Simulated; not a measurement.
`C[SiH2][CH2][SbH2]` → `[CH3][SbH2]` + `C[SiH]` at 600 K and 1 bar (silylene formation by 1,1-elimination).

Computed with an electronic-structure code on PBE0-D4/def2-TZVP structures; ΔE is electronic, products minus reactants. CBS: MP2 limit from def2 TZ/QZ plus the TZ coupled-cluster correction, frozen cores. This one scheme is used for every species. Elements past krypton have def2 core potentials. For Sb outer-core shells are correlated without core-valence functions, which leaves a few kJ/mol of doubt a bond. One conformer a species, not always the lowest.

```
             species  CCSD(T)/CBS energy (Eh)  H − E (kJ/mol)  S (J/(mol·K))
`C[SiH2][CH2][SbH2]`               -610.61454           319.4          490.4
       `[CH3][SbH2]`               -281.05548           168.8          339.9
            `C[SiH]`               -329.46712           143.5          309.3
```

H − E and S are ideal-gas, rigid-rotor, harmonic terms from PBE0-D4/def2-TZVP, for one conformer and one mirror image of each species. 1 Eh = 2625.50 kJ/mol, R = 8.31446 J/(mol·K).

Q: By hand: ΔE, ΔH, ΔS and ΔG.

A: ΔE = (-281.05548) + (-329.46712) − (-610.61454) = 0.09194 Eh = 241.4 kJ/mol. Δ(H − E) = 168.8 + 143.5 − 319.4 = -7.1, so ΔH = 234.3 kJ/mol. ΔS = 339.9 + 309.3 − 490.4 = 158.8 J/(mol·K). ΔG = 234.3 − 600 × (158.8)/1000 = 139.0 kJ/mol.

Q: By hand: the equilibrium constant, and the temperature at which ΔG would vanish if ΔH and ΔS stayed fixed.

A: log₁₀ K = −ΔG/(RT ln 10) = -12.1. ΔG = 0 at ΔH/ΔS = 1475 K.

The number of gas molecules changes by +1, which sets the sign of ΔS. A doubt of 5 kJ/mol in ΔE shifts log₁₀ K by 0.4 here. Other conformers and mirror images would add mixing entropy, several J/(mol·K) or more a flexible species. Modes under 60 cm⁻¹, often nearly free rotors, make the harmonic entropy too high. These are equilibria of isolated gas molecules and say nothing of rates. Largest T1 diagnostic: 0.013 (customary marks: 0.02 for closed shells, 0.045 for open ones).

Wall-clock times of runs on species here (6 to 13 atoms): PBE0-D4/def2-TZVP relaxation (3 runs), 7 to 96 s each; PBE0-D4/def2-TZVP vibrational analysis (3 runs), 24 s to 2.6 min each. They ran on 2 to 4 threads of Intel Xeon Platinum 8488C (where recorded). Some hosts were shared, so the times are rough. The program was a development build.
